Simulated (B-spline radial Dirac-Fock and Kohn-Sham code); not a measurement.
Scattering functions of Nd⁵⁵⁺

System: neodymium as Nd⁵⁵⁺, configuration 1s2 2s2 2p1.

The computed values come from a radial atomic solver: Dirac-Fock densities. f₀ is the Fourier transform of the spherical electron density, S the Waller-Hartree incoherent function, and s = sin θ/λ. The electron scattering factor follows from the Mott-Bethe formula f_e = 0.023934 Å⁻¹·(Z − f₀)/s².

```csv
s (Å⁻¹),f₀,S,f_e (Å)
0,5.000,0.000,–
0.07,4.999,0.002,268.653
0.09,4.998,0.003,162.520
0.12,4.997,0.006,91.420
0.14,4.995,0.008,67.167
0.18,4.992,0.013,40.634
0.22,4.989,0.019,27.203
0.28,4.982,0.030,16.796
0.34,4.973,0.045,11.393
0.42,4.959,0.068,7.468
0.53,4.935,0.108,4.692
0.66,4.900,0.165,3.027
0.81,4.851,0.245,2.012
1.01,4.771,0.373,1.296
1.26,4.651,0.560,0.834
1.56,4.481,0.815,0.546
1.94,4.234,1.165,0.355
2.41,3.898,1.604,0.231
2.99,3.468,2.102,0.151
3.72,2.955,2.609,0.099
4.62,2.424,3.045,0.065
5.74,1.953,3.384,0.042
7.13,1.605,3.661,0.027
```

f₀ starts at the number of electrons, 5, and has fallen to half at s ≈ 4.49 Å⁻¹. The sum of ⟨r²⟩ over the electrons is 0.03163 bohr². For an ion f_e diverges as s goes to zero, because of the net charge.
